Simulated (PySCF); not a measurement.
Compound: 3-(2-pyridyl)-1-propene, C₈H₉N.
InChI=1S/C8H9N/c1-2-5-8-6-3-4-7-9-8/h2-4,6-7H,1,5H2

Theory: TDDFT PBE0/def2-SVPD, vertical, gas phase, core orbitals frozen in the response in PySCF. Isolated species at its GFN2-xTB geometry (one conformer only). Torsions of this conformer, `[CH2:1]=[CH:2][CH2:3][c:4]1[cH:5][cH:6][cH:7][cH:8][n:9]1`: C1–C2–C3–C4 121°, C2–C3–C4–C5 -73°.

For one non-degenerate pair of states in vacuum, A = 0.6670 f ν̃² s⁻¹ with ν̃ in cm⁻¹, τ = 1/A, |μ|² = 3f / (2ΔE) in atomic units, and the integrated cross-section is ∫σ dE = 109.76 f Mb·eV.

Only emission to the ground state at the vertical energy is counted.

Energies and rates of the computed singlets with f of 0.002 or more:

```tsv
state	E (eV)	A (s⁻¹)
S1	4.88	7.39×10⁶
S3	5.47	1.48×10⁸
S4	6.00	8.43×10⁷
S5	6.03	2.91×10⁷
S6	6.40	7.41×10⁷
```

**Question.** Go back from the rates to the oscillator strengths and transition dipoles.

**Answer.** f = A / (0.6670 ν̃²), and |μ| follows from f:

| state | f | \|μ\| (D) | τ | main configurations (H = HOMO, L = LUMO) |
| --- | --- | --- | --- | --- |
| S1 | 0.0072 | 0.62 | 140 ns | H→L (52%), H-1→L (42%) |
| S3 | 0.114 | 2.34 | 6.8 ns | H-1→L (47%), H→L (34%), H-3→L+1 (16%) |
| S4 | 0.054 | 1.54 | 12 ns | H→L+1 (42%), H-1→L+1 (38%), H-2→L+1 (13%) |
| S5 | 0.018 | 0.90 | 34 ns | H-2→L (86%) |
| S6 | 0.042 | 1.31 | 13 ns | H-2→L+1 (72%), H-3→L (14%) |

**Question.** What is the integrated cross-section of all computed states together?

**Answer.** Σf = 0.236 over S1 to S6, so 109.76 × Σf ≈ 26 Mb·eV.

**Question.** Suppose S1 emitted 0.3 eV lower with the same transition dipole. How would A change?

**Answer.** At fixed |μ|, A goes as the cube of the energy: (4.58/4.88)³ = 0.83, which makes τ about 160 ns.

**Question.** By what factor does the largest A in the list exceed the smallest?

**Answer.** S3 has 20 times the rate of S1.

Cost: the TDDFT PBE0/def2-SVPD run behind this (18 atoms in its input) needed 53 s on one thread of Arm Neoverse V2, with a peak memory of 1 GiB. The host was shared with other jobs, which can slow a run.
